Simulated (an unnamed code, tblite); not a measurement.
Cost and result up the ladder for RuCp(CO)2(PH2) (C7H7O2PRu) (18 atoms). The state is a singlet with charge 0. Geometry: PBE-D4/def2-SVP.

```xyz
18

Ru   -0.276    0.057   -0.414
C     0.214   -0.799    1.641
C     1.146    0.260    1.385
C     1.919   -0.087    0.233
C     1.474   -1.386   -0.220
C     0.430   -1.827    0.650
H    -0.508   -0.836    2.465
H     1.231    1.194    1.954
H     2.719    0.515   -0.212
H     1.880   -1.943   -1.073
H    -0.107   -2.780    0.583
C    -2.091   -0.282   -0.578
O    -3.228   -0.517   -0.666
C    -0.165    0.459   -2.225
O    -0.073    0.690   -3.364
P    -0.848    2.396   -0.013
H    -1.786    2.663   -1.080
H    -1.931    2.222    0.933
```

The unnamed code on 4 threads of AMD EPYC 7R43 on a shared host; xTB runs through tblite. Times are rough, summed over both states, and most runs start from the orbitals of an earlier one. PBE0-D4/def2-TZVP serves as the yardstick here, not as an exact answer. The other state is a doublet.

In the def2 sets Ru takes a core potential; there is no spin–orbit coupling. The xTB rows come from tblite.

Raw xTB energies of ions are shifted by several eV.

| level | functions | wall time | vertical IE (eV) | difference from PBE0-D4/def2-TZVP (eV) |
| --- | --- | --- | --- | --- |
| GFN2-xTB | 61 | – | 12.65 | 4.69 |
| GFN1-xTB | 68 | – | 13.69 | 5.73 |
| PBE-D4/def2-TZVP | 398 | 33 s | 7.87 | -0.10 |
| r2SCAN-D4/def2-TZVP (with forces) | 398 | 65 s | 7.89 | -0.08 |
| PBE0-D4/def2-TZVP | 398 | 92 s | 7.96 | 0.00 |
